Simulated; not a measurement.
Polarisability of the curium ion Cm2+, [Rn] 5f8, at imaginary frequency. Method: scalar-relativistic Kohn-Sham, LB94 model potential, spin-polarised, spherical densities, finite nucleus; open shells are filled with parallel spins first (spin-orbit coupling, left out, can overturn this in heavy ions); Fermi nuclear charge, rms radius 5.8153 fm; computed with a radial shooting solver on a logarithmic mesh with Libxc functionals. Response by self-consistent Sternheimer equations with the Hartree and adiabatic LDA kernel, the relativistic mass of each level held fixed and spin-orbit coupling left out.

| w (hartree) | alpha1(iw) (bohr^3) |
|---|---|
| 0.00266 | 12.20 |
| 0.0143 | 12.18 |
| 0.0360 | 12.07 |
| 0.0697 | 11.76 |
| 0.118 | 11.13 |
| 0.186 | 10.21 |
| 0.280 | 9.182 |
| 0.413 | 8.130 |
| 0.605 | 6.978 |
| 0.892 | 5.608 |
| 1.35 | 4.048 |
| 2.12 | 2.528 |
| 3.59 | 1.305 |
| 6.94 | 0.5014 |
| 17.5 | 0.1131 |

Static values: alpha1 = 12.20 bohr^3 (1.807 angstrom^3; uncoupled 30.70). C6 = 87.62, triple-dipole C9 = 660.5 atomic units. One-pole (London) frequency 4 C6 / (3 alpha1^2) = 0.785 hartree, against 0.847 for minus the highest occupied eigenvalue.

Cost: the calculation behind this took 2.6 s on one thread (processor not recorded).
